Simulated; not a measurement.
A nudged elastic band was laid between two geometries of Cl3GeH + H4Si (10 atoms, charge 0, multiplicity 1).

These are results of an electronic-structure code, RKS PBE0-D4/def2-SVP, not measurements.

* movable images: 9
* climbing image: yes
* spring: 5.0 eV/Å²
* optimiser: quadratic models (default)
* start path: through a guess of the saddle point
* force threshold: 0.05 eV/Å
* iteration limit: 60
* end points: relaxed

First end point:

```xyz
10
Properties=species:S:1:pos:R:3
Ge 0.701 -0.068 -0.227
H 1.010 0.065 1.261
Cl 2.490 0.102 -1.386
Cl -0.643 1.472 -0.862
Cl -0.198 -1.958 -0.655
Si -3.128 0.079 1.447
H -3.225 -0.595 0.122
H -4.064 -0.572 2.413
H -3.473 1.525 1.318
H -1.733 -0.050 1.973
```

Last end point:

```xyz
10
Properties=species:S:1:pos:R:3
Ge -0.646 -0.222 -0.756
H 0.014 0.536 2.851
Cl 1.239 -0.005 0.267
Cl -0.706 1.294 -2.282
Cl -0.597 -2.130 -1.750
Si -2.518 -0.056 0.704
H -3.728 -0.285 -0.134
H -2.378 -1.107 1.749
H -2.520 1.311 1.293
H -0.423 0.666 3.462
```

(1) What changes between the two ends?

(2) Give the energies along the band, and the barrier.

(3) What is the geometry of the highest image?

Answers

(1) Bonds broken: Ge1–H2, Si6–H10. Bonds formed: Ge1–Si6, H2–H10. Cl3GeH + H4Si becomes Cl3GeH3Si + H2.

(2) The run converged. The highest image is number 4 of 0 to 10, 3.26 eV above the first end and 3.28 eV above the last; the last end lies 0.02 eV below the first. Neighbouring images differ by up to 2.5 eV, so the band resolves the path poorly. A vibrational analysis at the climbing image gives one clearly imaginary mode, 1630i cm⁻¹: a first-order saddle point. The orbitals stay closed-shell, which can raise the energy where a bond breaks towards radicals; this wasn't checked here.

```
image  path coordinate (Å)  energy (eV)  Ge1–H2 (Å)  Si6–H10 (Å)  Ge1–Si6 (Å)
    0                 0.00         0.00        1.53         1.50         4.18
    1                 0.82         0.01        1.53         1.49         4.10
    2                 1.65         0.11        1.52         1.49         3.66
    3                 2.47         0.80        1.54         1.52         3.11
    4                 3.29         3.26        1.78         1.98         2.64
    5                 3.92         1.75        2.19         2.37         2.47
    6                 4.54         0.87        2.54         2.58         2.41
    7                 5.16         0.37        2.83         2.74         2.39
    8                 5.78         0.10        3.08         2.93         2.38
    9                 6.40         0.00        3.40         3.21         2.38
   10                 7.01        -0.02        3.74         3.54         2.38
```

(3) 
```xyz
10
Properties=species:S:1:pos:R:3:forces:R:3
Ge -0.229 -0.051 -0.017 0.00 0.01 -0.01
H 0.333 0.320 1.626 -0.01 0.00 0.00
Cl 1.885 -0.023 -0.577 0.01 0.00 0.00
Cl -0.867 1.664 -1.187 0.00 0.00 0.00
Cl -0.609 -2.155 -0.385 0.00 -0.01 0.00
Si -2.653 0.010 1.026 0.00 -0.01 0.00
H -3.402 -0.318 -0.221 0.00 0.00 0.00
H -2.905 -1.034 2.068 0.00 0.00 0.00
H -3.067 1.353 1.540 0.00 0.00 0.00
H -0.749 0.234 1.530 0.00 0.00 0.01
```

Run time: 7.5 min on 4 threads of Arm Neoverse V2, on a shared host, peak memory 0.41 GiB.
